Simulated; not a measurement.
Species: the cadmium ion Cd3+. Configuration: [Kr] 4d9. Calculated with a radial shooting solver on a logarithmic mesh with Libxc functionals: scalar-relativistic Kohn-Sham, r2SCAN, spin-unpolarised, spherical densities, finite nucleus; meta-GGA in the generalised Kohn-Sham scheme; Fermi nuclear charge, rms radius 4.6087 fm.

Unscreened Slater integrals over Kohn-Sham orbitals (hartree).

integral,value
"F0(4d,4d)",0.75935
"F2(4d,4d)",0.38181
"F4(4d,4d)",0.25092
"F0(4d,4p)",0.83675
"F2(4d,4p)",0.41841
"G1(4d,4p)",0.52912
"G3(4d,4p)",0.32482
"F0(4d,4s)",0.86250
"G2(4d,4s)",0.39390
"F0(4d,3d)",1.0232
"F2(4d,3d)",0.20470
"F4(4d,3d)",0.090610
"G0(4d,3d)",0.064215
"G2(4d,3d)",0.074613
"G4(4d,3d)",0.056831
"F0(4p,4p)",0.94274
"F2(4p,4p)",0.49576
"F0(4p,4s)",0.98002
"G1(4p,4s)",0.66698
"F0(4p,3d)",1.2201
"F2(4p,3d)",0.28960
"G1(4p,3d)",0.091035
"G3(4p,3d)",0.088999
"F0(4s,4s)",1.0227
"F0(4s,3d)",1.3034
"G2(4s,3d)",0.10457
"F0(3d,3d)",2.7161
"F2(3d,3d)",1.3550
"F4(3d,3d)",0.86493

Derived for the open shells (J is the average intra-shell exchange parameter used in DFT+U). 4d: Racah B = F2/49 - 5 F4/441 = 0.004947 hartree, C = 35 F4/441 = 0.01991 hartree, C/B = 4.03, F4/F2 = 0.657, J = (F2 + F4)/14 = 0.04519 hartree.

Timing: the run behind this took 0.08 s (wall time) on one thread (processor not recorded).
